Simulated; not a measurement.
The numbers below are computed, except where a source is named.
B4+, 1 electrons, occupied as 2p1 (not the ground configuration).

Code: a radial shooting solver on a logarithmic mesh with Libxc functionals. Model: scalar-relativistic Kohn-Sham, SCAN, spin-polarised, spherical densities, finite nucleus; open shells are filled with parallel spins first; meta-GGA in the generalised Kohn-Sham scheme; Fermi nuclear charge, rms radius 2.406 fm.

Energy parts (hartree):
part                    energy
total                 -3.06529
kinetic                3.05318
electron-nucleus      -6.17829
Hartree                0.44955
exchange-correlation  -0.38973

Orbitals (lengths in bohr, moments of r in powers of bohr):
orbital  occ.  eigenvalue (hartree)  <r^4>
2p up       1              -2.77284  2.784

The highest occupied level is 2p up at -75.453 eV. Spin moment in Bohr magnetons: 1.

Timing: the calculation behind this took 0.04 s of wall time on one thread (processor not recorded).
